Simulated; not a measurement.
Species: Ds. Configuration: [Rn] 5f14 6d9 7s0.5 7d0.5 (fractional occupations, a model configuration).

Calculated with a radial shooting solver on a logarithmic mesh with Libxc functionals: scalar-relativistic Kohn-Sham, PBEsol, spin-polarised, spherical densities, finite nucleus; open shells are filled with parallel spins first (spin-orbit coupling, left out, can overturn this in heavy ions); Fermi nuclear charge, rms radius 6.05 fm (estimated from 0.836 A^(1/3) + 0.57 fm).

Energy parts (eV):
part                       energy
total                 -1215375.01
kinetic                1583217.18
electron-nucleus      -3216594.24
Hartree                 435672.54
exchange-correlation    -17670.49

Orbitals (lengths in bohr, moments of r in powers of bohr):
orbital  occ.  eigenvalue (eV)    <1/r>
1s up       1        -182864.7    178.4
1s down     1        -182864.7    178.4
2s up       1        -36889.75    42.15
2s down     1        -36889.72    42.15
2p up       3        -28087.74    30.60
2p down     3        -28087.71    30.60
3s up       1        -9832.070    15.09
3s down     1        -9832.054    15.09
3p up       3        -7477.123    11.96
3p down     3        -7477.107    11.96
3d up       5        -5988.649    10.80
3d down     5        -5988.625    10.80
4s up       1        -2774.085    6.606
4s down     1        -2774.055    6.606
4p up       3        -2011.409    5.422
4p down     3        -2011.381    5.422
4d up       5        -1444.872    4.857
4d down     5        -1444.839    4.857
4f up       7        -910.5886    4.502
4f down     7        -910.5576    4.502
5s up       1        -702.6468    3.122
5s down     1        -702.5826    3.122
5p up       3        -450.1054    2.568
5p down     3        -450.0458    2.568
5d up       5        -245.8701    2.187
5d down     5        -245.8064    2.187
5f up       7         -58.8129    1.729
5f down     7         -58.6933    1.730
6s up       1        -121.3578    1.396
6s down     1        -121.1200    1.397
6p up       3         -56.0836    1.066
6p down     3         -55.6273    1.068
6d up       5          -9.1065   0.6824
6d down     4          -8.3715   0.6839
7s up     0.5         -11.1233   0.4935
7d up     0.5          -0.4766  0.07460

The highest occupied level is 7d up at -0.477 eV. The density falls to 0.001 e/bohr^3 at r = 4.24 bohr. The spin density at the nucleus is 635.4 e/bohr^3 (1s 1.7, 2s -1.6, 3s 0.9, 4s 1.2, 5s 0.2, 6s -31.3, 7s 664.3).

Empty levels of this run are not shown, since the potential may be unsettled where no density lies.

The calculation behind this took 0.67 s on one thread (processor not recorded).
